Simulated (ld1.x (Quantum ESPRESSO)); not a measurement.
**Wu–Cohen PAW dataset for Lu (Z = 71), scalar-relativistic all-electron reference.**

Lu, PAW, made with ld1.x (Quantum ESPRESSO) 7.5 (Wu–Cohen, scalar-relativistic). Core [Xe], reference 4f14 5d0 6s0 6p0 (charge +3). Waves: 6s (bound, empty): rcut 1.75, rcutus 2.15 bohr; 6s channel at 0.65 Ry: rcut 1.75, rcutus 2.15 bohr; 6p (bound, empty): rcut 2.65, rcutus 3.40 bohr; 6p channel at 1.9 Ry: rcut 2.65, rcutus 3.40 bohr; 5d (bound, empty): rcut 2.20, rcutus 2.40 bohr; 5d channel at 2.25 Ry: rcut 2.20, rcutus 2.40 bohr; 4f (bound): rcut 0.55, rcutus 0.65 bohr; 4f channel at 0.65 Ry: rcut 0.55, rcutus 0.65 bohr. Local part: all-electron potential smoothed inside 1.25 bohr (lloc = -1). Core correction: a·sin(br)/r model core, default radius (ld1.x builds one for every PAW set, though the input has nlcc=.false.). Augmentation charge: BESSEL, radius 0.60 bohr.

All-electron outer shells of the reference configuration (Wu–Cohen, scalar-relativistic, ld1.x):

```
shell  level (eV)  outermost node (bohr)  outermost maximum (bohr)
   5s      -87.78                   0.57                      1.04
   5p      -58.03                   0.61                      1.19
   4f      -36.26                      –                      0.47
   5d      -25.06                   0.68                      1.65
   6s      -24.36                   1.38                      2.62
   6p      -18.03                   1.64                      3.16
```

Question: Does the potential have ghost states?

Answer: Ghost state, extra bound levels that the all-electron valence spectrum of the same l lacks: p at -146.4 eV (s not tested). A true bound ghost makes a file unfit for plane-wave use.

Question: Is the overlap operator S = 1 + Σ q|β⟩⟨β| positive definite (Bessel basis up to 400 Ry)?

Answer: No: its lowest eigenvalue is -0.059, in the s channel, so the generalised eigenproblem breaks down once the basis is large enough.

Test run stopped at test 2 of 7 (negative rho), 1 before it not solved. Not counted: 4f14 5d1 6s2 6p0 (solver errors, printed error -11.1 eV).

Its overlap operator is not positive definite in a basis up to 400 Ry (lowest eigenvalue s -0.06), so the file is unfit for use: the generalised eigenproblem breaks down once the basis is large enough, and its test numbers describe a broken file.

Time and hardware: the calculation behind this needed 2 s (wall time) on one thread (processor not recorded).
